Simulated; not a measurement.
Consider the ligand exchange at the Si–C bond: `C/N=C\[SiH3]` + `[AsH3]` → `[SiH3][AsH2]` + `C=NC`.

Calculated with an electronic-structure code (gas phase, PBE0-D4/def2-TZVP geometries, no zero-point term in ΔE). CCSD(T)/CBS is the MP2 limit (def2-TZVPP, def2-QZVPP) plus CCSD(T) − MP2 in def2-TZVPP, frozen cores. DFT in def2-TZVPP. For As outer-core shells are correlated without core-valence functions, which leaves a few kJ/mol of doubt a bond. Scalar relativity is left out up to krypton.

`C/N=C\[SiH3]`:

Cartesian coordinates in Å:
```
C 0.483 0.763 -1.384
N 1.147 -0.367 -0.798
C 0.690 -0.876 0.267
Si -0.834 -0.343 1.277
H 1.194 1.591 -1.457
H 0.190 0.510 -2.407
H -0.408 1.111 -0.840
H 1.250 -1.736 0.653
H -2.083 -0.444 0.476
H -0.700 1.053 1.774
H -0.929 -1.263 2.439
```

`[AsH3]`:

Z-matrix (Å, degrees):
```
As
H 1 1.522
H 1 1.522 2 92.0
H 1 1.522 2 92.0 3 -92.1
```

`[SiH3][AsH2]`:

```xyz
7

Si   -0.405   -0.405   -0.643
As   -0.023    0.635    1.446
H    -1.495    0.330   -1.336
H    -0.851   -1.801   -0.394
H     0.796   -0.429   -1.518
H     0.703    1.803    0.793
H     1.276   -0.133    1.651
```

`C=NC`:

Cartesian coordinates in Å:
```
C 0.672 0.840 0.729
N -0.225 -0.040 0.746
C -0.567 -0.679 -0.497
H 1.203 1.142 -0.186
H 0.951 1.339 1.656
H 0.010 -0.310 -1.358
H -0.410 -1.757 -0.398
H -1.633 -0.534 -0.692
```

```
             level  ΔE (eV)
            PBE-D4    -0.50
           PBE0-D4    -0.53
        r2SCAN0-D4    -0.53
           ωB97M-V    -0.48
            B2PLYP    -0.51
      MP2/def2-SVP    -0.49
SCS-MP2/def2-QZVPP    -0.51
     MP2/CBS(def2)    -0.54
```

Q: What does CCSD(T)/CBS give? (An estimate is asked.)

A: Computed: -0.51 eV. The listed levels differ from it by 0.01, -0.02, -0.02, 0.03, 0.00, 0.02, 0.00, -0.03 eV.

Largest T1 diagnostic among the species: 0.012.

From r2SCAN to r2SCAN0 (25 % exact exchange), in def2-TZVPP and without D4, ΔE moves by −0.03 eV. At CCSD(T), def2-SVP lies +0.06 eV from the extrapolated value and def2-TZVPP +0.02 eV. Leaving LDA and LC-ωPBE aside and taking each functional with its dispersion term where it has one, the values, not all of them listed here, spread over 0.10 eV, from PBE-QIDH to BLYP-D4. LDA lies +0.07 eV from PBE without D4.

CCSD(T)/CBS has its own doubt, a few kJ/mol and more with outer-core shells, so smaller differences from it don't rank the levels.

Wall-clock times of runs on species here (4 to 11 atoms): BLYP-D4/def2-TZVPP single point (4 runs), 0.3 to 3 s each on 2 to 4 threads; PBE-D4/def2-TZVPP single point (4 runs), 0.35 to 3.6 s each on 2 to 4 threads; r2SCAN0-D4/def2-TZVPP single point (4 runs), 0.55 to 7 s each on 2 to 4 threads; wB97M-V/def2-TZVPP single point (4 runs), 1.1 to 17 s each on 2 to 4 threads; CCSD(T)/def2-TZVPP single point (4 runs), 0.95 s to 8.3 min each on 2 to 4 threads; CCSD(T)/def2-QZVPP single point, 2.5 min on 2 threads. The processor was Arm Neoverse V1 (where recorded). Some hosts were shared with other jobs. The program was a development build.
